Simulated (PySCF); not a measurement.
## Po: excitation energy

Po [Xe] 4f14 5d10 6s2 6p4 (3P) → Po [Xe] 4f14 5d10 6s2 6p3 7s1 (5S), as a difference of total energies. All numbers are calculated (PySCF 2.14, scalar relativity through the core potential, in aug-cc-pVQZ-PP with ECP60MDF). Correlated levels: valence: 5s2 5p6 5d10 frozen. The calculations carry no spin-orbit coupling.

```csv
method,excitation energy (eV)
UHF,4.002
LDA,4.750
PBE,4.579
PBE0,4.638
r2SCAN,4.758
BLYP,4.776
TPSS,4.753
PW91,4.619
B2PLYP,4.758
MP2 (valence),4.437
SCS-MP2 (valence),4.642
```

Q: How much does correlation contribute at MP2 (valence)?

A: 4.437 − (4.002) = 0.435 eV, measured against UHF.

Spin-orbit coupling is strong in these open shells (close to jj coupling). The scalar numbers leave it out and a first-order estimate fails, so it can dominate the gap to the real levels.

The promoted electron is Rydberg-like, and one or two diffuse shells describe it only roughly, which tends to raise the upper state.
